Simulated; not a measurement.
Computed with an electronic-structure code on PBE0-D4/def2-TZVP structures; ΔE is electronic, products minus reactants. CCSD(T)/CBS adds triple-zeta CCSD(T) − MP2 to the extrapolated MP2 energy (def2 sets, frozen cores). DFT in def2-TZVPP. HSE06 is defined as in plane-wave codes. def2 core potentials past Kr. For In, Se outer-core shells are correlated without core-valence functions, which leaves a few kJ/mol of doubt a bond. Scalar relativity is left out up to krypton. Each species was taken in one conformer, which may not be the lowest.

`N=[C]([SeH])[InH2]` + `N[SiH]([SiH3])Cl` → `N[SiH]([SiH3])[InH2]` + `N=C(Cl)[SeH]`  (redistribution)

| level | ΔE (kJ/mol) | difference from CCSD(T)/CBS |
| --- | --- | --- |
| PBE-D4 | 109.7 | -24.7 |
| r2SCAN-D4 | 121.9 | -12.5 |
| r2SCAN0-D4 | 125.4 | -9.0 |
| CAM-B3LYP-D4 | 131.4 | -3.0 |
| r2SCANh | 123.5 | -10.9 |
| HSE06 | 117.0 | -17.4 |
| CAM-B3LYP | 131.6 | -2.8 |
| HF/def2-SVP | 144.0 | 9.6 |
| HF/def2-TZVPP | 147.5 | 13.1 |
| SCS-MP2/def2-QZVPP | 138.6 | 4.2 |
| CCSD(T)/CBS | 134.4 | 0 |

Largest T1 diagnostic among the species: 0.014.

From PBE to PBE0 (25 % exact exchange), in def2-TZVPP and without D4, ΔE moves by +7.2 kJ/mol. At CCSD(T), def2-SVP lies −9.0 kJ/mol from the extrapolated value and def2-TZVPP −1.9 kJ/mol. Leaving LDA and LC-ωPBE aside and taking each functional with its dispersion term where it has one, the values, not all of them listed here, spread over 26.1 kJ/mol, from revPBE-D4 to BHLYP-D4. LDA lies −4.1 kJ/mol from PBE without D4.

CCSD(T)/CBS has its own doubt, a few kJ/mol and more with outer-core shells, so smaller differences from it don't rank the levels.

Wall times of runs on species here (6 to 12 atoms): revPBE-D4/def2-TZVPP single point (4 runs), 1.3 to 3.4 s each; BHLYP-D4/def2-TZVPP single point (4 runs), 1.9 to 6 s each; r2SCAN0-D4/def2-TZVPP single point (4 runs), 2.6 to 9.5 s each; PBE0-D4/def2-TZVP vibrational analysis (4 runs), 92 s to 3.4 min each. They ran on 2 to 4 threads of various Arm Neoverse and Intel Xeon processors (where recorded). Some hosts were shared with other jobs. The program was a development build.
